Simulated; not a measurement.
Starting geometry of a relaxation: Sb2F2, start arrangement: two intended bridges, folded.

```xyz
4

Sb    -0.2953    -0.3871    -1.3900
Sb    -0.2953    -0.3871     1.3900
F      1.3011    -0.3871     0.0000
F     -0.7104     1.1614     0.0000
```
Charge 0, spin multiplicity 1.

Question: Describe the outcome of relaxing it with PBE0-D3(BJ)/def2-TZVP with def2 ECPs, restricted as run.

Answer: After 7 energy evaluations the energy has fallen by 15.9 kcal/mol and the network of the start is kept, and the end is three-dimensional, 5 bonds (2 F with 2 neighbours, 2 Sb with 3 neighbours). The end point (C2v): saddle of order 2, 213i, 168i cm⁻¹. The lowest imaginary mode moves mainly F4, F3. The symmetry of the start probably held the run here.
Pushed off the saddle, the structure relaxes by a further 46.0 kcal/mol and now the atoms rearrange to a network that is a cis-bent chain F–Sb–Sb–F. No longer counted as bonds: Sb1–F4 (2.21 → 3.52 Å), Sb2–F3 (2.21 → 3.52 Å). The end point (C2v): minimum.

Final geometry:
Distances (Å): Sb1–Sb2 2.660, Sb1–F3 1.918, Sb2–F4 1.918; angles (°): Sb2–Sb1–F3 99.1, Sb1–Sb2–F4 99.1.

Another start of this set ends 3.25 kcal/mol lower at this level (a trans-bent chain F–Sb–Sb–F; that end against this one: another conformation, F–Sb–Sb–F torsions 180° against 0°; C2h). Spin–orbit coupling is left out, which matters for heavy atoms. At the end point: The multiplicity was held at 1; other spin states were not compared, and one may lie lower. Bonds are judged by distance (1.2 times the sum of covalent radii, 1.32 for bridging hydrogen, 1.5 where pieces are held stiffly; atoms across a flat four-ring of two O, N, S or halogen bridges, and doubly bridged s-block atoms, are not joined).
